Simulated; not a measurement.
Er37+, configuration [Ar] 3d10 4s2 4p1. Method: scalar-relativistic Kohn-Sham, r2SCAN, spin-polarised, spherical densities, finite nucleus; open shells are filled with parallel spins first (spin-orbit coupling, left out, can overturn this in heavy ions); meta-GGA in the generalised Kohn-Sham scheme; Fermi nuclear charge, rms radius 5.2516 fm; computed with a radial shooting solver on a logarithmic mesh with Libxc functionals.

Local quantities along the radius. ELF = 1/(1 + alpha^2) is the electron localisation function; alpha = (tau - tau_W)/tau_unif compares the Pauli kinetic energy density with that of the uniform gas (summed over spins). tau is taken from the large components.

r (bohr),ELF,alpha
0.001511,0.999,0.02471
0.001921,0.999,0.02657
0.002442,0.999,0.02939
0.003104,0.999,0.03365
0.003946,0.998,0.04018
0.005056,0.997,0.05089
0.006428,0.995,0.06811
0.008171,0.990,0.09819
0.01039,0.977,0.1544
0.01321,0.934,0.2666
0.01679,0.802,0.4970
0.02134,0.541,0.9215
0.02713,0.342,1.386
0.03449,0.360,1.333
0.04384,0.562,0.8820
0.05574,0.733,0.6029
0.07085,0.728,0.6118
0.09007,0.505,0.9900
0.1145,0.324,1.446
0.1456,0.504,0.9916
0.1851,0.745,0.5845
0.2371,0.750,0.5768
0.3015,0.437,1.135
0.3832,0.205,1.968
0.4872,0.531,0.9391
0.6193,0.761,0.5607
0.7873,0.405,1.211
1.001,0.017,7.622
1.272,0.000,125.3

On this mesh the ELF has minima near r = 0.031, 0.11, 0.38 bohr, which separate the shells, and maxima near 0.063 (0.75), 0.21 (0.78), 0.62 (0.76).

Run time: the run behind this took 0.2 s on one thread (processor not recorded).
